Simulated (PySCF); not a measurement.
(1S)-1-cyclopropylethanol (C5H10O), SMILES C[C@H](O)C1CC1.

Geometry: PBE0-D3(BJ)/def2-SVP. One conformer was computed; it need not be the lowest.

Two levels are set side by side: PBE/def2-TZVP (PySCF) and M06-2X/def2-TZVP (PySCF). Same geometry, gas phase. Differences are taken from unrounded values.

| quantity | M06-2X | PBE | PBE minus M06-2X |
|---|---|---|---|
| orbital gap (eV) | 11.00 | 6.42 | -4.58 |
| highest occupied level (eV) | -9.21 | -6.06 | 3.16 |
| lowest empty level (eV) | 1.79 | 0.37 | -1.42 |
| dipole moment (D) | 1.68 | 1.53 | -0.15 |
| mean polarisability (bohr³) | 61.6 | 64.4 | 2.8 |

Without exact exchange PBE keeps part of each electron's self-repulsion, which lifts occupied levels and narrows the gap. PBE's more diffuse valence density responds more strongly to a field. Differences between two approximate levels are no errors against the true value.

Rough cost on one machine, each run with all the roots and properties that it gave: M06-2X against PBE about 4 times.
